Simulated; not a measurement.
## Nudged elastic band run: AsH₃OTe

The input (input.yaml):

```yaml
crystal:
  periodic: [false, false, false]
  atoms:
    - { symbol: As, position_ang: [-0.167767, 0.033506, -1.203399] }
    - { symbol: O, position_ang: [-0.539794, -0.080565, 0.593254] }
    - { symbol: Te, position_ang: [1.046327, 0.06156, 1.828577] }
    - { symbol: H, position_ang: [-1.650517, -0.038976, -1.581254] }
    - { symbol: H, position_ang: [-0.1947, 1.566695, -1.302402] }
    - { symbol: H, position_ang: [1.506451, -1.54222, 1.665233] }
basis:
  gaussian: { orbitals: def2-SVPD }
hamiltonian:
  xc: r2scan
neb:
  order_check: false
  images: 5
  f_tol: 0.03
  max_iterations: 58
  final_atoms:
    - { symbol: As, position_ang: [-1.15380322, 0.5149647, -0.87684146] }
    - { symbol: O, position_ang: [-0.75836146, 0.32905425, 0.8852129] }
    - { symbol: Te, position_ang: [1.11468523, 0.03567677, 1.58115003] }
    - { symbol: H, position_ang: [-0.40783968, -0.71925545, -1.40566083] }
    - { symbol: H, position_ang: [0.02363955, 1.40915285, -1.28852652] }
    - { symbol: H, position_ang: [1.18167958, -1.56959313, 1.10467488] }
  initial_path:
    images:
      - { positions_ang: [[-0.167767, 0.033506, -1.203399], [-0.539794, -0.080565, 0.593254], [1.046327, 0.06156, 1.828577], [-1.650517, -0.038976, -1.581254], [-0.1947, 1.566695, -1.302402], [1.506451, -1.54222, 1.665233]] }
      - { positions_ang: [[-0.31785046, 0.18066684, -1.19339261], [-0.54332433, -0.04219598, 0.58693582], [1.09412736, 0.0616635, 1.74189401], [-1.56782937, -0.28089644, -1.5507044], [-0.07823709, 1.63571416, -1.2368266], [1.41311388, -1.55495208, 1.65210278]] }
      - { positions_ang: [[-0.46793392, 0.32782767, -1.18338622], [-0.54685465, -0.00382695, 0.58061765], [1.14192772, 0.06176701, 1.65521102], [-1.48514173, -0.52281688, -1.52015479], [0.03822582, 1.70473332, -1.17125121], [1.31977676, -1.56768416, 1.63897256]] }
      - { positions_ang: [[-0.61801738, 0.47498851, -1.17337984], [-0.55038498, 0.03454207, 0.57429947], [1.18972808, 0.06187051, 1.56852802], [-1.4024541, -0.76473733, -1.48960519], [0.15468873, 1.77375248, -1.10567581], [1.22643964, -1.58041625, 1.62584234]] }
      - { positions_ang: [[-0.79661266, 0.48831391, -1.07453371], [-0.61971047, 0.1327128, 0.67793728], [1.1647138, 0.05313926, 1.57273536], [-1.07091596, -0.7495767, -1.46162374], [0.11100567, 1.65221927, -1.16662605], [1.21151962, -1.57680854, 1.45211985]] }
      - { positions_ang: [[-0.97520794, 0.5016393, -0.97568758], [-0.68903597, 0.23088353, 0.78157509], [1.13969951, 0.04440802, 1.5769427], [-0.73937782, -0.73441607, -1.43364229], [0.06732261, 1.53068606, -1.22757628], [1.1965996, -1.57320083, 1.27839736]] }
      - { positions_ang: [[-1.15380322, 0.5149647, -0.87684146], [-0.75836146, 0.32905425, 0.8852129], [1.11468523, 0.03567677, 1.58115003], [-0.40783968, -0.71925545, -1.40566083], [0.02363955, 1.40915285, -1.28852652], [1.18167958, -1.56959313, 1.10467488]] }
```

Command:

```bash
$ dft run input.yaml --threads 2 --pin off --max-ram 3072MiB --backend cpu --events-out ev --progress --plain --runs-dir out
```

Output, in part (warnings, iteration lines, the closing report on the highest movable image, with atoms numbered from 0):

```
NEB end point (image 0): max|allowed force component| = 1.103e-2 eV/Å (the criterion of neb.relax_end_points is 1.000e-2)
NEB end point (image 6): max|allowed force component| = 3.703e-3 eV/Å (the criterion of neb.relax_end_points is 1.000e-2)
NEB iter   1: max|band force component| = 5.696e0 eV/Å  barrier→ = 3.1418 eV  barrier← = 3.1832 eV  Δτ_max = 0.2000 Å  (211 SCF iters)
NEB iter   2: max|band force component| = 1.799e0 eV/Å  barrier→ = 2.5082 eV  barrier← = 2.5495 eV  Δτ_max = 0.2000 Å  (177 SCF iters)
NEB iter   3: max|band force component| = 9.070e-1 eV/Å  barrier→ = 2.0134 eV  barrier← = 2.0548 eV  Δτ_max = 0.1276 Å  (164 SCF iters)
NEB iter   4: max|band force component| = 8.892e-1 eV/Å  barrier→ = 1.8566 eV  barrier← = 1.8980 eV  Δτ_max = 0.1952 Å  (157 SCF iters)
NEB iter   5: max|band force component| = 2.873e0 eV/Å  barrier→ = 1.9615 eV  barrier← = 2.0028 eV  CI = image 3  Δτ_max = 0.1868 Å  (168 SCF iters)
NEB iter   6: max|band force component| = 6.609e-1 eV/Å  barrier→ = 2.3100 eV  barrier← = 2.3514 eV  CI = image 3  Δτ_max = 0.1108 Å  (165 SCF iters)
NEB iter   7: max|band force component| = 4.514e-1 eV/Å  barrier→ = 2.2829 eV  barrier← = 2.3242 eV  CI = image 3  Δτ_max = 0.2000 Å  (151 SCF iters)
NEB iter   8: max|band force component| = 2.570e-1 eV/Å  barrier→ = 2.2535 eV  barrier← = 2.2949 eV  CI = image 3  Δτ_max = 0.0645 Å  (168 SCF iters)
NEB iter   9: max|band force component| = 1.579e-1 eV/Å  barrier→ = 2.2499 eV  barrier← = 2.2913 eV  CI = image 3  Δτ_max = 0.0458 Å  (151 SCF iters)
NEB iter  10: max|band force component| = 9.404e-2 eV/Å  barrier→ = 2.2473 eV  barrier← = 2.2887 eV  CI = image 3  Δτ_max = 0.0155 Å  (151 SCF iters)
NEB iter  11: max|band force component| = 4.518e-2 eV/Å  barrier→ = 2.2460 eV  barrier← = 2.2874 eV  CI = image 3  Δτ_max = 0.0220 Å  (154 SCF iters)
NEB iter  12: max|band force component| = 2.793e-2 eV/Å  barrier→ = 2.2458 eV  barrier← = 2.2871 eV  CI = image 3  Δτ_max = 0.0000 Å  (315 SCF iters)
Total energy: -70219.89821913 eV, -2580.5336627964 hartree
Atom 0 at    -0.564432     0.470862    -0.949949 Å, force     0.001226    -0.008577     0.013251 eV/Å
Atom 1 at    -0.450899     0.405757     0.801047 Å, force    -0.003300    -0.001852    -0.001634 eV/Å
Atom 2 at     1.307870    -0.140102     1.837786 Å, force     0.004027     0.000238    -0.006525 eV/Å
Atom 3 at    -1.043498    -0.750634    -1.624727 Å, force    -0.003598    -0.013094    -0.006502 eV/Å
Atom 4 at    -0.321556     1.777830    -1.588859 Å, force     0.003389     0.024495    -0.006007 eV/Å
Atom 5 at     1.072515    -1.763713     1.524710 Å, force    -0.001744    -0.001211     0.007417 eV/Å
Dipole moment:     0.127975    -0.058172    -0.260851 e Å
```

It converged. Neighbouring images differ by up to 2.0 eV, so the band resolves the path poorly. A vibrational analysis at the climbing image gives one clearly imaginary mode, 1142i cm⁻¹: a first-order saddle point.

Final band (atoms are numbered from 1 in the order of the input):

| image | path coordinate (Å) | energy (kJ/mol) | height of As1 over the plane of its neighbours (Å) |
| --- | --- | --- | --- |
| 0 | 0.00 | 0.0 | 0.88 |
| 1 | 0.62 | 0.9 | 0.88 |
| 2 | 1.24 | 25.9 | 0.70 |
| 3 | 1.86 | 216.7 | 0.06 |
| 4 | 2.37 | 58.7 | -0.52 |
| 5 | 2.89 | 0.1 | -0.79 |
| 6 | 3.41 | -4.0 | -0.84 |

Time of the run: 3 min on 2 threads of Intel(R) Xeon(R) Platinum 8488C (Sapphire Rapids) (shared host), peak memory 0.22 GiB.
